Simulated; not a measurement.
Program: an electronic-structure code. Geometries: PBE0-D4/def2-TZVP. ΔE: electronic, gas phase. CBS: MP2 limit from def2 TZ/QZ plus the TZ coupled-cluster correction, frozen cores. Double bonds are as drawn, so ΔE can hold a change between cis and trans. DFT in def2-TZVPP. B3LYP here is the variant with VWN-RPA as its local correlation; programs differ in this. For Se outer-core shells are correlated without core-valence functions, which leaves a few kJ/mol of doubt a bond. Scalar relativity is left out up to krypton. One conformer a species, not always the lowest.

Reaction (substitution at a C–O bond): `COB(C)OC` + `C/N=C/[SeH]` → `C/N=C\[Se]C` + `COB(C)O`

**Question.** Is it downhill or uphill in electronic energy at CCSD(T)/CBS, and by how much? (Estimate.)

**Answer.** The program gave: Downhill: ΔE = -64.8 kJ/mol.

**Question.** What do these levels give: B3LYP-D4, PBE, r2SCAN, B3LYP, SCS-MP2/def2-QZVPP, HF/CBS(def2)? (Estimate.)

**Answer.** The calculation gave: B3LYP-D4 -56.9, PBE -63.1, r2SCAN -64.2, B3LYP -53.7, SCS-MP2/def2-QZVPP -64.7, HF/CBS(def2) -40.6 kJ/mol.

Largest T1 diagnostic among the species: 0.012.

The D4 term adds −3.2 kJ/mol with B3LYP and −1.3 kJ/mol with PBE0; it sums over pairs of atoms, weighted by their polarisabilities, and B3LYP, whose exchange is more repulsive, gets the larger term. In def2-TZVPP, CCSD(T) changes the Hartree–Fock value by −20.9 kJ/mol (the triples alone add −3.7 kJ/mol) and MP2 changes it by −30.3 kJ/mol.

Wall times of runs on species here (9 to 15 atoms): PBE0-D4/def2-TZVPP single point (4 runs), 1.4 to 3.9 s each on 2 to 4 threads, plus one NVIDIA H100 GPU for one of the runs; PBE0-D4/def2-TZVP vibrational analysis, 2.1 min on 4 threads. They ran on various AMD EPYC and Arm Neoverse processors (where recorded). Some hosts and some GPUs were shared with other jobs. The program was a development build.
